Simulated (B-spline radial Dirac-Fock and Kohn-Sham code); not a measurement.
**Magnetic form factor of the 5f shell of Es¹⁷⁺**

System: Es¹⁷⁺, configuration [Xe] 4f14 5d10 5f2 6s2.

Calculated with a radial finite-basis atomic code, using Dirac-Fock orbitals of the configuration average with a finite nucleus. ⟨j_K⟩ is the integral of the 5f radial density with the spherical Bessel function j_K(4πsr), s = sin θ/λ.

Hund's rules give S = 1, L = 5, J = 4 for 5f2, so g = 0.800, and the dipole approximation is F = ⟨j0⟩ + C₂⟨j2⟩ with C₂ = (2 − g)/g = 1.500.

```
s (Å⁻¹)     ⟨j0⟩     ⟨j2⟩    ⟨j4⟩    ⟨j6⟩  F (dipole)
      0   1.0000   0.0000  0.0000  0.0000      1.0000
   0.05   0.9854   0.0058  0.0000  0.0000      0.9941
    0.1   0.9427   0.0227  0.0002  0.0000      0.9767
   0.15   0.8752   0.0487  0.0009  0.0000      0.9482
    0.2   0.7878   0.0810  0.0028  0.0001      0.9094
   0.25   0.6868   0.1165  0.0063  0.0002      0.8615
    0.3   0.5787   0.1515  0.0119  0.0005      0.8059
   0.35   0.4699   0.1830  0.0199  0.0013      0.7443
    0.4   0.3659   0.2085  0.0303  0.0025      0.6785
   0.45   0.2711   0.2262  0.0425  0.0045      0.6105
    0.5   0.1887   0.2355  0.0562  0.0073      0.5419
    0.6   0.0662   0.2294  0.0843  0.0159      0.4103
    0.7  -0.0017   0.1976  0.1082  0.0282      0.2947
    0.8  -0.0268   0.1522  0.1229  0.0427      0.2015
    0.9  -0.0248   0.1047  0.1267  0.0570      0.1323
      1  -0.0097   0.0632  0.1204  0.0691      0.0851
    1.1   0.0088   0.0314  0.1066  0.0773      0.0559
    1.2   0.0247   0.0102  0.0887  0.0809      0.0400
    1.4   0.0415  -0.0065  0.0512  0.0757      0.0318
    1.6   0.0406  -0.0032  0.0222  0.0599      0.0358
```

Radial moments of the shell: ⟨r²⟩ = 0.7985, ⟨r⁴⟩ = 0.9530, ⟨r⁶⟩ = 1.567 in powers of bohr.
